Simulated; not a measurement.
`CC(F)[TeH]` + `C[BH][InH2]` → `[InH2][BH][TeH]` + `CC(C)F` at 600 K and 1 bar (formal exchange of groups at a Te–C bond).

Program: an electronic-structure code. Geometries: PBE0-D4/def2-TZVP. ΔE: electronic, gas phase. CCSD(T)/CBS is the MP2 limit (def2-TZVPP, def2-QZVPP) plus CCSD(T) − MP2 in def2-TZVPP, frozen cores. Elements past krypton have def2 core potentials. For In, Te outer-core shells are correlated without core-valence functions, which leaves a few kJ/mol of doubt a bond.

| species | CCSD(T)/CBS energy (Eh) | H − E (kJ/mol) | S (J/(mol·K)) |
| --- | --- | --- | --- |
| `CC(F)[TeH]` | -446.61300 | 218.9 | 408.8 |
| `C[BH][InH2]` | -256.21482 | 209.7 | 409.6 |
| `[InH2][BH][TeH]` | -484.70285 | 132.7 | 427.4 |
| `CC(C)F` | -218.16942 | 300.9 | 367.4 |

H − E and S are ideal-gas, rigid-rotor, harmonic terms from PBE0-D4/def2-TZVP, for one conformer and one mirror image of each species. 1 Eh = 2625.50 kJ/mol, R = 8.31446 J/(mol·K).

By hand: ΔE, ΔH, ΔS and ΔG.

ΔE = (-484.70285) + (-218.16942) − (-446.61300) − (-256.21482) = -0.04445 Eh = -116.7 kJ/mol. Δ(H − E) = 132.7 + 300.9 − 218.9 − 209.7 = 5.0, so ΔH = -111.7 kJ/mol. ΔS = 427.4 + 367.4 − 408.8 − 409.6 = -23.6 J/(mol·K). ΔG = -111.7 − 600 × (-23.6)/1000 = -97.5 kJ/mol.

By hand: the equilibrium constant, and the temperature at which ΔG would vanish if ΔH and ΔS stayed fixed.

log₁₀ K = −ΔG/(RT ln 10) = 8.5. ΔG = 0 at ΔH/ΔS = 4733 K, far beyond where these terms or the molecules hold.

ΔH outweighs TΔS. A doubt of 5 kJ/mol in ΔE shifts log₁₀ K by 0.4 here. Other conformers and mirror images would add mixing entropy, several J/(mol·K) or more a flexible species. These are equilibria of isolated gas molecules and say nothing of rates. Largest T1 diagnostic: 0.016 (customary marks: 0.02 for closed shells, 0.045 for open ones).

Wall times of runs on species here (7 to 11 atoms): PBE0-D4/def2-TZVPP single point (4 runs), 2.4 to 2.9 s each; MP2/def2-QZVPP single point (4 runs), 14 to 21 s each; PBE0-D4/def2-TZVP relaxation (4 runs), 16 to 64 s each; CCSD(T)/def2-TZVPP single point (4 runs), 62 s to 1.9 min each; PBE0-D4/def2-TZVP vibrational analysis (4 runs), 99 s to 2.1 min each. They ran on 2 to 4 threads of Arm Neoverse V2 or virtual AMD Turin (where recorded). Some hosts were shared with other jobs. The program was a development build.
